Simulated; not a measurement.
## Computed against measured: atomisation enthalpy at 298 K

6 molecules with halogens; the atomisation enthalpy at 298 K in kJ/mol, computed less measured. Shapes, held fixed at every level: PBE0-D4/def2-TZVP. Flexible molecules stand in one conformer, not always the lowest. Thermal terms are harmonic and unscaled (PBE0-D4/def2-TZVP); the spin-orbit lowering of the free atoms is taken from their spectra. Programs: an electronic-structure code. Measured values: Active Thermochemical Tables, CRC Handbook of Chemistry and Physics, NIST-JANAF tables.

Levels: A = r2SCAN-D4/def2-TZVPP; B = B3LYP-D4/def2-TZVPP; C = CCSD(T)/def2-TZVPP.

```
                           molecule  from tabulated heats    A    B     C
   AlClF2 (SMILES [F][Al]([F])[Cl])                  1609   +1  -42   -47
            BCl3 (SMILES ClB(Cl)Cl)                  1337  +38  -19   -47
            CBrF3 (bromofluoroform)                  1719  +27  -27   -63
            CH2F2 (difluoromethane)                  1763   +1   -8   -48
               C2H3I (vinyl iodide)                  2064   -1   -8   -59
C2Cl2F4 (dichlorotetrafluoroethane)                  2931  +32  -61  -126
```

**Question.** Which level does best on this set, which worst, and which err to one side?

**Answer.** 
```
               level                   kind  mean error  mean absolute error  worst case
r2SCAN-D4/def2-TZVPP               meta-GGA       +16.3                 16.7        BCl3
 B3LYP-D4/def2-TZVPP          global hybrid       -27.5                 27.5     C2Cl2F4
  CCSD(T)/def2-TZVPP  coupled cluster or CI       -65.0                 65.0     C2Cl2F4
```

On this set r2SCAN-D4/def2-TZVPP has the smallest mean absolute error and CCSD(T)/def2-TZVPP the largest. r2SCAN-D4/def2-TZVPP is too high in 5 of 6; B3LYP-D4/def2-TZVPP is too low in 6 of 6; CCSD(T)/def2-TZVPP is too low in 6 of 6. The heats of AlClF2 come from older tables and can be uncertain by 10 kJ/mol or more. The molecules' own spin-orbit binding is left out, so errors for heavy halides read too negative. The tabulated values of BCl3, C2Cl2F4 are in doubt (older tables, estimates, or at odds with other calculations) and kept here. Over the 4 molecules whose values aren't doubted the mean absolute errors are A 7.5; B 21.2; C 54.2. Correlated wave functions converge slowly with the basis. For atoms past krypton def2 sets carry core potentials with scalar relativity. Relativity is left out for Br. Outer-core shells of Br, I are correlated, in sets that cover them unevenly. The set is small.

Wall times with 4 to 8 atoms in the input: B3LYP-D4/def2-TZVPP single point (6 runs), 0.65 to 12 s each on 2 to 4 threads; r2SCAN-D4/def2-TZVPP single point (6 runs), 0.9 to 8 s each on 2 to 4 threads; CCSD(T)/def2-TZVPP single point (6 runs), 2.5 to 23 s each on 2 to 4 threads, plus one NVIDIA H100 GPU for one of the runs; PBE0-D4/def2-TZVP vibrational analysis (6 runs), 7 to 34 s each on 2 to 4 threads, plus one NVIDIA H100 GPU for one of the runs. They ran on 2 to 4 threads of various AMD EPYC and Arm Neoverse processors (where recorded), plus one NVIDIA H100 GPU for 2 of the runs. This isn't a like-for-like benchmark. Some hosts and some GPUs were shared with other jobs. The program was a development build.
